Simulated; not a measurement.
A set of 12 reactions (redistribution), with CCSD(T)/CBS values in kJ/mol:

| reaction | ΔE |
| --- | --- |
| `C[SiH](O)Cl` + `OB[CH2][AlH2]` → `C[SiH](O)BO` + `[AlH2][CH2]Cl` | 255.5 |
| `C[N](C)[Zr]([F])([F])[F]` + `CC(C)(C)[NH][Sn]([Cl])([Cl])[Cl]` → `C[N](C)[Zr]([F])([F])[NH]C(C)(C)C` + `[F][Sn]([Cl])([Cl])[Cl]` | 80.1 |
| `N[SiH2]C[SiH2]N` + `[S]=[W](=[S])([Cl])[Cl]` → `N[SiH2]C[SiH2]Cl` + `[NH2][W](=[S])(=[S])[Cl]` | -12.8 |
| `N#[C][Sn]([C]#N)([C]#N)[C]#N` + `C[SeH]` → `N#[C][SnH]([C]#N)[C]#N` + `N#CC[SeH]` | 14.4 |
| `C[SiH2][AsH2]` + `N[SiH](N)O` → `C[SiH2][SiH](N)O` + `N[AsH2]` | 159.8 |
| `[SiH3]NP` + `C[As](C)C` → `C[As](C)[SiH3]` + `CNP` | 88.0 |
| `[NH2][SnH2][Cl]` + `C[BH][AlH2]` → `[NH2][SnH3]` + `[AlH2][BH]CCl` | 168.8 |
| `F[SiH2]N[SiH2]Cl` + `[SiH3][SiH]1[CH2][GeH2]1` → `F[SiH2]N[SiH2][SiH3]` + `Cl[SiH]1[CH2][GeH2]1` | 35.1 |
| `C[N]([GeH3])[SiH2]F` + `Cl[SiH2]I` → `[GeH3][I]` + `CN([SiH2]F)[SiH2]Cl` | -55.8 |
| `[SiH3]NP` + `N#C[SiH2]CF` → `N#C[SiH2]P` + `FCN[SiH3]` | -26.3 |
| `[NH2][GaH][Br]` + `[F][In]([Cl])[Cl]` → `[NH2][Ga]([Cl])[Br]` + `[F][InH][Cl]` | -15.7 |
| `[NH2][GaH][Br]` + `O[SiH](O)[SiH3]` → `[NH2][GaH][SiH3]` + `O[SiH](O)Br` | -3.7 |

Program: an electronic-structure code. Geometries: PBE0-D4/def2-TZVP. ΔE: electronic, gas phase. CBS: MP2 limit from def2 TZ/QZ plus the TZ coupled-cluster correction, frozen cores. This one scheme is used for every species. Functionals use def2-TZVPP. B3LYP here is the variant with VWN-RPA as its local correlation; programs differ in this. Elements past krypton have def2 core potentials. For As, Br, Ga, Ge, I, In, Se, Sn, W, Zr outer-core shells are correlated without core-valence functions, which leaves a few kJ/mol of doubt a bond. Scalar relativity is left out up to krypton. Each species was taken in one conformer, which may not be the lowest. Close contacts that the SMILES don't draw, and that count in the energies: Cl···B 2.18 Å in `[AlH2][BH]CCl`.

(1) Give the mean, mean absolute and largest difference (level minus CCSD(T)/CBS, kJ/mol) for: r2SCAN-D4, PBE0-D4, B3LYP-D4, ωB97M-V, B2PLYP, r2SCAN, PBE0, B3LYP, HF/def2-TZVPP, MP2/def2-TZVPP, SCS-MP2/def2-TZVPP, MP2/def2-QZVPP, HF/CBS(def2), MP2/CBS(def2). (Estimate.)

The largest T1 diagnostic in the set is 0.022, for `[NH2][W](=[S])(=[S])[Cl]` (customary mark 0.02).

CCSD(T)/CBS is a level of theory with its own doubt, and the functionals carry their triple-zeta basis error, so these figures describe this set and don't rank the functionals.

Answers

(1) Computed: 
| level | mean | mean absolute | largest |
| --- | --- | --- | --- |
| r2SCAN-D4 | -2.7 | 4.4 | -13.7 |
| PBE0-D4 | -5.5 | 6.3 | -17.0 |
| B3LYP-D4 | -3.4 | 4.8 | -13.7 |
| ωB97M-V | -1.7 | 3.4 | -10.0 |
| B2PLYP | -0.7 | 2.8 | -7.3 |
| r2SCAN | -2.6 | 4.2 | -14.2 |
| PBE0 | -5.6 | 6.3 | -17.5 |
| B3LYP | -3.6 | 5.2 | -14.2 |
| HF/def2-TZVPP | 2.3 | 8.7 | 29.2 |
| MP2/def2-TZVPP | 3.1 | 5.4 | 16.6 |
| SCS-MP2/def2-TZVPP | 1.9 | 3.6 | 11.3 |
| MP2/def2-QZVPP | 4.1 | 4.6 | 16.1 |
| HF/CBS(def2) | 2.7 | 9.1 | 30.9 |
| MP2/CBS(def2) | 4.5 | 5.0 | 15.3 |

Wall times of runs on species here (4 to 27 atoms): PBE0-D4/def2-TZVPP single point (46 runs), 0.85 to 15 s each on 2 to 11 threads, plus one NVIDIA H100 GPU for 7 of the runs; B3LYP-D4/def2-TZVPP single point (46 runs), 1.2 to 18 s each on 2 to 11 threads, plus one NVIDIA H100 GPU for 7 of the runs; wB97M-V/def2-TZVPP single point (46 runs), 3.3 to 20 s each on 2 to 11 threads, plus one NVIDIA H100 GPU for 7 of the runs; MP2/def2-QZVPP single point (44 runs), 3.3 to 45 s each on 2 to 11 threads, plus one NVIDIA H100 GPU for 7 of the runs; PBE0-D4/def2-TZVP relaxation (46 runs), 4.7 s to 3.3 min each on 2 to 11 threads, plus one NVIDIA H100 GPU for 8 of the runs; PBE0-D4/def2-TZVP vibrational analysis (35 runs), 13 s to 3.1 min each on 2 to 4 threads, plus one NVIDIA H100 GPU for 3 of the runs. They ran on various AMD EPYC, Arm Neoverse and Intel Xeon processors (where recorded). Some hosts and some GPUs were shared, and the program was a development build.
